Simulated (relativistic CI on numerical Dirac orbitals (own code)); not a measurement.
Slater and spin-orbit integrals, Bk³⁸⁺

These numbers are calculated, not measured: Dirac-Coulomb-Breit CI, orbitals from a KLI potential per configuration, QED by a radiative potential, unscaled Slater integrals (own radial code, finite nucleus).

Slater integrals F^k, G^k are unscaled and averaged over j, outside the closed core [Ar] 3d10; ζ comes from projecting the Hamiltonian with its Breit term on Σ l·s of the shell.

- 4s²4p⁶4d¹⁰4f¹³: ζ(4f) = 36992 cm⁻¹; <r>(4f) = 0.3041, <r^2>(4f) = 0.1061 (bohr units).
- 4s²4p⁶4d¹⁰4f¹²5s: F^2(4f,4f) = 346740, F^4(4f,4f) = 225930, F^6(4f,4f) = 165190, ζ(4f) = 37582, G^3(4f,5s) = 49225 cm⁻¹; <r>(4f) = 0.3022, <r^2>(4f) = 0.1048, <r>(5s) = 0.5394, <r^2>(5s) = 0.3246 (bohr units).
- 4s²4p⁶4d⁹4f¹⁴: ζ(4d) = 192080 cm⁻¹; <r>(4d) = 0.3192, <r^2>(4d) = 0.1168 (bohr units).

Averages of the first 10 configurations, taken without configuration mixing, which lowers the lowest level and can move excited configurations by several eV; other configurations of the list can lie among them:

```csv
Configuration,Parity,States,Average energy above the lowest level (eV)
4s²4p⁶4d¹⁰4f¹³,odd,14,7.0
4s²4p⁶4d¹⁰4f¹²5s,even,182,255.2
4s²4p⁶4d⁹4f¹⁴,even,10,423.0
4s²4p⁶4d¹⁰4f¹¹5s²,odd,364,517.6
4s²4p⁶4d¹⁰4f¹²5p,odd,546,409.5
4s²4p⁶4d¹⁰4f¹¹5s5p,even,4368,668.1
4s²4p⁵4d¹⁰4f¹⁴,odd,6,858.9
4s²4p⁶4d¹⁰4f¹²5d,even,910,583.0
4s²4p⁶4d¹⁰4f¹¹5p²,odd,5460,826.5
4s²4p⁶4d¹⁰4f¹¹5s5d,odd,7280,844.9
```

Run time: the run behind this took 2.1 s of wall time on one thread (processor not recorded).
